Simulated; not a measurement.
Values are calculated unless marked as measured or tabulated.
I+, 52 electrons, occupied as [Kr] 4d10 5s2 5p4. Code: a radial shooting solver on a logarithmic mesh with Libxc functionals. Model: Dirac Kohn-Sham, PBE, spin-unpolarised, spherical densities, finite nucleus; open shells fill j = l - 1/2 first; Fermi nuclear charge, rms radius 4.75 fm.

Normalised radial functions P(r) = r R(r) (large component), r in bohr:

r           4p1/2    4d3/2    5s1/2
0.004425   0.0246   0.0002   0.0775
0.006045   0.0390   0.0006   0.0935
0.008258   0.0622   0.0013   0.1082
0.01128    0.0985   0.0029   0.1173
0.01529    0.1514   0.0065   0.1147
0.02089    0.2278   0.0144   0.0918
0.02854    0.3251   0.0313   0.0406
0.03867    0.4242   0.0642  -0.0372
0.05284    0.4885   0.1268  -0.1290
0.07218    0.4420   0.2322  -0.1892
0.09783    0.2163   0.3785  -0.1582
0.1336    -0.2007   0.5413  -0.0025
0.1826    -0.6251   0.6250   0.2067
0.2494    -0.7027   0.4914   0.2775
0.338     -0.2023   0.0705   0.0673
0.4618     0.6774  -0.5511  -0.3004
0.6309     1.2745  -1.0467  -0.4154
0.8551     1.1744  -1.1262  -0.0559
1.168      0.6479  -0.8235   0.5212
1.596      0.2142  -0.4200   0.8327
2.163      0.0415  -0.1500   0.7204
2.955      0.0037  -0.0323   0.3859
4.037      0.0001  -0.0037   0.1248
5.515      0.0000  -0.0002   0.0222
7.474      0.0000  0.0000   0.0019
10.21      0.0000  0.0000   0.0001
13.95      0.0000  0.0000   0.0000

4p1/2: eigenvalue -144.41 eV, 2 radial nodes at r = 0.116, 0.365 bohr, <r> = 0.773 bohr, 90 % of the charge inside 1.13 bohr. 4d3/2: eigenvalue -60.584 eV, 1 radial node at r = 0.351 bohr, <r> = 0.914 bohr, 90 % of the charge inside 1.39 bohr. 5s1/2: eigenvalue -26.104 eV, 4 radial nodes at r = 0.0338, 0.134, 0.358, 0.882 bohr, <r> = 1.92 bohr, 90 % of the charge inside 2.80 bohr.

Run time: the run behind this took 0.13 s (wall time) on one thread (processor not recorded).
